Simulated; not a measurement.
Results at the PBE0-D4/def2-TZVP geometry: size of the dipole moment (PBE/def2-TZVPP) 1.07 D; size of the dipole moment (B3LYP/def2-TZVPP) 0.98 D; ideal-gas entropy at 298 K and 1 bar (rigid rotor, harmonic PBE0-D4/def2-TZVP) 325 J/(mol·K).

Each molecule was computed in one conformer, which needn't be the lowest.

(1) Which molecule gave them?
A. `C/C=C\BN`
B. `CN1CBC1`
C. `C[BH][AlH][F]`
D. `F[SiH]1[SiH2]S1`

Results:

(1) A. The others give `C[BH][AlH][F]`: 2.18, 2.17, 336; `CN1CBC1`: 0.70, 0.73, 304; `F[SiH]1[SiH2]S1`: 1.51, 1.71, 316.

B3LYP here is the variant with VWN-RPA as its local correlation; programs differ in this.

Wall-clock times of runs on species here: PBE0-D4/def2-TZVP vibrational analysis (4 runs), 83 s to 3.4 min each. They ran on 2 to 4 threads of Arm Neoverse V2 or Intel Xeon Platinum 8488C (where recorded). Some shared hosts; development build.
